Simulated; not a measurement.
A set of 12 reactions (hydrolysis), with CCSD(T)/CBS values in kJ/mol:

| reaction | ΔE |
| --- | --- |
| `N[SiH2]OCO` + H₂O → `OCO[SiH2]O` + NH₃ | -47.9 |
| `C[SiH]([SiH3])C=S` + H₂O → `C[SiH](O)[SiH3]` + `C=S` | -74.4 |
| `[OH][Zr]([F])([SH])[Cl]` + H₂O → `[OH][Zr]([OH])([F])[SH]` + HCl | 34.3 |
| `[SiH3]C1N[SiH2]1` + H₂O → `OC1N[SiH2]1` + SiH₄ | 85.5 |
| `[CH3][Ge]([NH2])([F])[F]` + H₂O → `[CH3][Ge]([OH])([F])[F]` + NH₃ | -23.9 |
| `CO[SiH](Cl)I` + H₂O → `CO[SiH](O)Cl` + HI | -27.0 |
| `[NH2][Ti]([OH])([OH])[Cl]` + H₂O → `[NH2][Ti]([OH])([OH])[OH]` + HCl | 44.3 |
| `C[O][Ge]([CH3])([OH])[Cl]` + H₂O → `[CH3][Ge]([OH])([OH])[Cl]` + CH₃OH | 6.7 |
| `C=C[SiH](O)[GeH2][OH]` + H₂O → `C=C[SiH](O)O` + `[OH][GeH3]` | -99.4 |
| `OCC1=CB1` + H₂O → `OC1=CB1` + CH₃OH | 35.6 |
| `N=COC[SeH]` + H₂O → `N=CO` + `OC[SeH]` | -9.1 |
| `[BH2][GeH2][O]C` + H₂O → `C[O][GeH2][OH]` + BH₃ | -38.1 |

Program: an electronic-structure code. Geometries: PBE0-D4/def2-TZVP. ΔE: electronic, gas phase. CCSD(T)/CBS is the MP2 limit (def2-TZVPP, def2-QZVPP) plus CCSD(T) − MP2 in def2-TZVPP, frozen cores. This one scheme is used for every species. DFT in def2-TZVPP. B3LYP here is the variant with VWN-RPA as its local correlation; programs differ in this. Elements past krypton have def2 core potentials. For Ge, I, Se, Ti, Zr outer-core shells are correlated without core-valence functions, which leaves a few kJ/mol of doubt a bond. Scalar relativity is left out up to krypton. Each species was taken in one conformer, which may not be the lowest.

Give the mean, mean absolute and largest difference (level minus CCSD(T)/CBS, kJ/mol) for: r2SCAN-D4, B3LYP-D4, ωB97M-V, B2PLYP, r2SCAN, B3LYP, HF/def2-TZVPP, MP2/def2-TZVPP, SCS-MP2/def2-TZVPP, HF/def2-QZVPP, MP2/def2-QZVPP, SCS-MP2/def2-QZVPP, MP2/CBS(def2), CCSD/CBS(def2). (An estimate is asked.)

The calculation gave: 
| level | mean | mean absolute | largest |
| --- | --- | --- | --- |
| r2SCAN-D4 | -5.2 | 5.4 | -12.9 |
| B3LYP-D4 | -5.5 | 5.5 | -14.0 |
| ωB97M-V | -6.0 | 6.0 | -10.9 |
| B2PLYP | -8.1 | 8.1 | -13.4 |
| r2SCAN | -6.2 | 6.3 | -13.9 |
| B3LYP | -10.8 | 10.8 | -22.1 |
| HF/def2-TZVPP | -16.7 | 16.7 | -37.7 |
| MP2/def2-TZVPP | -1.6 | 2.7 | -11.4 |
| SCS-MP2/def2-TZVPP | -6.1 | 6.1 | -16.1 |
| HF/def2-QZVPP | -16.7 | 16.7 | -39.7 |
| MP2/def2-QZVPP | 1.0 | 3.5 | -8.3 |
| SCS-MP2/def2-QZVPP | -3.7 | 3.7 | -13.4 |
| MP2/CBS(def2) | 2.9 | 4.2 | 9.9 |
| CCSD/CBS(def2) | -2.0 | 2.1 | -4.9 |

The largest T1 diagnostic in the set is 0.024, for `[NH2][Ti]([OH])([OH])[Cl]` (customary mark 0.02).

CCSD(T)/CBS is a level of theory with its own doubt, and the functionals carry their triple-zeta basis error, so these figures describe this set and don't rank the functionals.

Wall-clock times of runs on species here (2 to 14 atoms): PBE0-D4/def2-TZVPP single point (34 runs), 0.2 to 7.5 s each on 2 to 4 threads, plus one NVIDIA H100 GPU for 2 of the runs; B97M-V/def2-TZVPP single point (24 runs), 0.55 to 20 s each on 2 to 4 threads; MP2/def2-QZVPP single point (24 runs), 3 to 43 s each on 2 to 4 threads, plus one NVIDIA H100 GPU for 6 of the runs; PBE0-D4/def2-TZVP vibrational analysis (24 runs), 0.8 s to 4.9 min each on 2 to 4 threads, plus one NVIDIA H100 GPU for one of the runs. They ran on various AMD EPYC, Arm Neoverse and Intel Xeon processors (where recorded). Some hosts and some GPUs were shared, and the program was a development build.
